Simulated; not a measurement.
The same silylene extrusion along the group O, S, Se.

Calculated with an electronic-structure code (gas phase, PBE0-D4/def2-TZVP geometries, no zero-point term in ΔE). CBS: MP2 limit from def2 TZ/QZ plus the TZ coupled-cluster correction, frozen cores. This one scheme is used for every species. For Se outer-core shells are correlated without core-valence functions, which leaves a few kJ/mol of doubt a bond. Scalar relativity is left out up to krypton. One conformer a species, not always the lowest.

| reaction | CCSD(T)/CBS(def2) (kJ/mol) |
| --- | --- |
| `CCO[SiH2]C` → `CCOC` + `[SiH2]` | ? |
| `CCS[SiH2]C` → `CCSC` + `[SiH2]` | 341 |
| `CC[Se][SiH2]C` → `CC[Se]C` + `[SiH2]` | 343 |

Fill in the missing values. (Estimate.)

Computed: `CCO[SiH2]C` → `CCOC` + `[SiH2]`: +412.6 kJ/mol.

Largest T1 diagnostic: 0.014, for `[SiH2]`.

Wall-clock times of runs on species here: PBE0-D4/def2-TZVP vibrational analysis (5 runs), 0.9 s to 5.2 min each. They ran on 2 to 4 threads of various AMD EPYC, Arm Neoverse and Intel Xeon processors (where recorded). Some shared hosts; development build.
